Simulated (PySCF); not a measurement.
## Dipole moment and polarisability of 3-phenylpropionitrile

3-phenylpropionitrile, C₉H₉N.
Atom-mapped SMILES: `[N:1]#[C:2][CH2:3][CH2:4][c:5]1[cH:6][cH:7][cH:8][cH:9][cH:10]1` (hydrogens: H11, H12 on C3; H13, H14 on C4; H15 on C6; H16 on C7; H17 on C8; H18 on C9; H19 on C10)

Cartesian coordinates in Å at the PBE0-D3(BJ)/def2-SVP level; atoms count from 1:
```xyz
19
C9H9N angstrom
N     -2.9606    1.5154    0.3710
C     -2.7088    0.4008    0.1876
C     -2.3756   -0.9937   -0.0787
C     -1.2636   -1.1549   -1.1296
C      0.0602   -0.5988   -0.6782
C      0.3865    0.7447   -0.8940
C      1.5951    1.2650   -0.4355
C      2.4965    0.4489    0.2459
C      2.1824   -0.8913    0.4670
C      0.9726   -1.4080    0.0082
H     -2.0722   -1.4637    0.8705
H     -3.2938   -1.5040   -0.4121
H     -1.5834   -0.6707   -2.0649
H     -1.1635   -2.2297   -1.3439
H     -0.3181    1.3929   -1.4211
H      1.8334    2.3164   -0.6121
H      3.4452    0.8565    0.6026
H      2.8849   -1.5393    0.9964
H      0.7337   -2.4618    0.1800
```

Level: B3LYP/def2-SVPD (PySCF), static field, nuclei fixed, core orbitals frozen in the response. The polarisability tensor in these axes (au):

```
x   123.14   2.96  12.40
y     2.96 115.00  -3.49
z    12.40  -3.49  79.21
```

**Question.** Diagonalise the tensor; give its mean and Δα, where Δα² is half the sum of the squared differences of the eigenvalues.

**Answer.** Principal values 75.52, 115.09 and 126.73 au; mean 105.78 au = 15.67 Å³ = 17.44 × 10⁻⁴⁰ C²·m²/J; Δα = 46.50 au (44 % of the mean).

**Question.** What is the dipole moment, and where does it point?

**Answer.** (1.16, -3.54, -0.80) D, 3.81 D in size, pointing from the negative to the positive side. Measured along this direction, the outermost atoms are N1 at the negative end and H19 at the positive end.

**Question.** Rayleigh depolarisation ratio (linearly polarised light, static tensor)?

**Answer.** ρ = 3Δα²/(45ᾱ² + 4Δα²) = 6486.3/(503520 + 8648.4) = 0.0127.

**Question.** Estimate the molar refractivity from the static electronic polarisability.

**Answer.** Lorentz–Lorenz: R = (4π/3)N_A α = 2.5225 cm³/(mol·Å³) × 15.67 Å³ = 39.5 cm³/mol, in the limit of long wavelengths.

**Question.** Give the eigenvalues of the traceless quadrupole moment Θ = ½Σq(3rr − r²1), origin at the centre of nuclear charge.

**Answer.** -20.82, 3.85, 16.98 D·Å. The values depend on the origin, since the dipole doesn't vanish. The electronic extent ⟨r²⟩ about the same centre is 1543 bohr², a root-mean-square distance of 2.48 Å for the 70 electrons.

The structure is a single PBE0-D3(BJ)/def2-SVP conformer in the gas phase; no vibrational or solvent corrections.

Timing: the TDDFT B3LYP/def2-SVPD run behind this (19 atoms in its input) took 4.8 min of wall time on one thread (processor not recorded).
